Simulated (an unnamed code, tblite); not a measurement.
Cost and result up the ladder for [Al(NMe2)H3]- (C2H9AlN⁻) (13 atoms). The state is a singlet with charge -1. Geometry: PBE-D4/def2-SVPD.

```xyz
13

Al   -0.767    0.022    1.598
N    -0.050    0.208   -0.158
C    -0.577   -0.542   -1.260
C     1.318    0.582   -0.363
H    -0.517    0.028   -2.229
H    -1.644   -0.791   -1.087
H    -0.036   -1.516   -1.452
H     1.691    1.186    0.490
H     2.021   -0.297   -0.478
H     1.457    1.196   -1.296
H    -2.410   -0.014    1.434
H    -0.225    1.316    2.469
H    -0.260   -1.378    2.331
```

The unnamed code on 4 threads of Arm Neoverse V2 on a shared host; xTB runs through tblite. Times are rough, summed over both states, and most runs start from the orbitals of an earlier one. PBE0-D4/def2-TZVPD serves as the yardstick here, not as an exact answer. The other state is a doublet.

The xTB rows come from tblite.

Raw xTB energies of ions are shifted by several eV.

```tsv
level	functions	wall time	vertical IE (eV)	difference from PBE0-D4/def2-TZVPD (eV)	remarks
GFN2-xTB	30	–	7.68	4.79	–
GFN1-xTB	39	–	7.63	4.74	–
PBE-D4/def2-TZVPD	235	5.9 s	2.76	-0.13	HOMO above zero (-1 singlet)
PBE0-D4/def2-TZVPD (with forces)	235	9.8 s	2.89	0.00	–
r2SCAN-D4/def2-TZVPD	235	11 s	2.73	-0.16	–
```
